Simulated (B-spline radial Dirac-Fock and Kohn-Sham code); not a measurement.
# Radiative decay of the 3d5/2 hole in Hs⁷⁺

System: Hs⁷⁺, 1s2 2s2 2p6 3s2 3p6 3d10 4s2 4p6 4d10 4f14 5s2 5p6 5d10 5f14 6s2 6p6 6d1 (predicted ground configuration).

Input file task.json (cfg lists n, l and occupation; rrms is the nuclear radius in fm):

```json
{"items": [{
  "Z": 108,
  "q": 7,
  "cfg": [[1, 0, 2], [2, 0, 2], [2, 1, 6], [3, 0, 2], [3, 1, 6], [3, 2, 10], [4, 0, 2], [4, 1, 6], [4, 2, 10], [4, 3, 14], [5, 0, 2], [5, 1, 6], [5, 2, 10], [5, 3, 14], [6, 0, 2], [6, 1, 6], [6, 2, 1]],
  "A": 269,
  "rrms": 5.9666,
  "do": ["binding", "quiet", "decay"],
  "holes": ["K", "L1", "L2", "L3", "M1", "M2", "M3", "M4", "M5", "N1", "N2", "N3", "N4", "N5", "N6", "N7"]
}]}
```

Launch: `python xray_run.py task.json out`

The computed values come from a radial B-spline solver: independent-particle rates on relativistic LDA orbitals of the hole state (multipoles up to L = 3, Coulomb Auger matrix elements, transition energies from Dirac-Fock).

```tsv
line	multipole	energy (eV)	rate (s⁻¹)	share (%)
M5-N3	E1	3778.1	1.71e+13	2.37
M5-N6	E1	4717.2	2.94e+13	4.09
M5-N7	E1	4745.3	5.77e+14	80.1
M5-O3	E1	5184.8	4.45e+12	0.618
M5-O6	E1	5537.9	4.39e+12	0.609
M5-O7	E1	5542.3	8.64e+13	12.0
M5-P3	E1	5547.8	8.89e+11	0.124
```

The listed lines hold 100.0 % of the radiative rate. The radiative width is 0.474 eV in the length form and 0.475 eV in the velocity form; the two differ because the transition energies are not eigenvalue differences of the potential that gave the orbitals.
